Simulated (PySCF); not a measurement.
The same groups moved round the core (benzene trifluoromethyl+silyl). Gas-phase values, no solvent. Strings in code marks are SMILES.

These are PBE-D3(BJ)/def2-TZVP // B3LYP-D3(BJ)/def2-SVP run with PySCF values and carry that method's errors. Excitations are Tamm–Dancoff values on a coarser integration grid. The basis has no diffuse functions, so Rydberg states are missing or too high.

```tsv
species	dipole moment (D)	S1 excitation (TDA) (eV)	brightest of the four lowest singlets (TDA) (eV)	S1 oscillator strength
`FC(F)(F)c1ccc([SiH3])cc1`	1.85	4.97	5.74	0.005
`FC(F)(F)c1cccc([SiH3])c1`	2.28	4.97	5.83	0.000
`c1ccc([SiH3])c(c1)C(F)(F)F`	2.70	4.97	5.78	0.011
```
